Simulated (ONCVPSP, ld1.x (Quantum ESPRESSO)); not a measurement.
**Potentials for americium compared**

Generated with ld1.x 7.5 (TM, RRKJ, ultrasoft, PAW), atompaw 4.2 or ONCVPSP 4.0.1. The cutoff is in Ry: for ld1.x and atompaw files where the sum of valence levels is converged to 10 mRy in a Bessel basis, for ONCV files where the hardest occupied wave has 1 mHa per electron of residual kinetic energy. The error is the largest all-electron minus pseudo excitation energy over each file’s own test configurations (ionisations up to +4, promotions, holes and added fractions of an electron), all of which were solved. The labels leave out finer settings (local radius, basis sizes, second energies), which also bear on the numbers. Spin-polarised tests are not counted. The rows are a selection from randomly drawn settings: files with unsolved tests, undetermined cutoffs or missed reference levels are left out.

A true bound ghost makes a file unfit for plane-wave use even where its test errors are small: the radial tests pick states by their node count and pass the ghost by.

```tsv
potential	cutoff (Ry)	largest error (meV)	bound ghosts
ONCV, PBE, fully relativistic, rc 2.20/2.75/3.00 (spd), local smoothed, core correction no, reference 6s2 6p6 7s1, qcut 5.7/6.1/3.2, projectors 2/2/2	26	-615	none
ONCV, PBEsol, fully relativistic, rc 2.85/2.60/4.00/1.20 (spdf), local smoothed, core correction yes, reference 5f6 6p6 6d1 7s2, qcut 2.4/4.3/4.3/9.8, projectors 2/3/2/2	227	-247	s
ONCV, PBE, scalar-relativistic, rc 2.25/2.90/3.50/1.45 (spdf), local smoothed, core correction no, reference 5f6.5 6s2 6p6 6d0.5 7s2, qcut 5.3/5.3/5.5/10.8, projectors 2/2/2/2	98	-21	none
TM, PBEsol, scalar-relativistic, rc 3.15/3.95/2.30 (spd), local smoothed, core correction yes, reference 6d1 7s2 7p0	10	-141	none
```

Fill in the row for Am: TM, LDA (PZ), scalar-relativistic, rc 3.40/4.20/3.20/3.80 (spdf), local smoothed, core correction yes, reference 6d1 7s2 7p0.

cutoff 10 Ry, largest error -119 meV, bound ghosts: none.

Fill in the row for Am: ONCV, PBEsol, fully relativistic, rc 2.60/2.75/2.40/1.50 (spdf), local smoothed, core correction yes, reference 5f7 6s2 6p6 7s1, qcut 3.7/4.6/3.7/12.1, projectors 2/2/2/2.

cutoff 107 Ry, largest error +20 meV, bound ghosts: s.

Cost: 6 timed runs behind this took 3.9 to 13 s of wall time each (median 5.9 s), on one thread (processor not recorded).
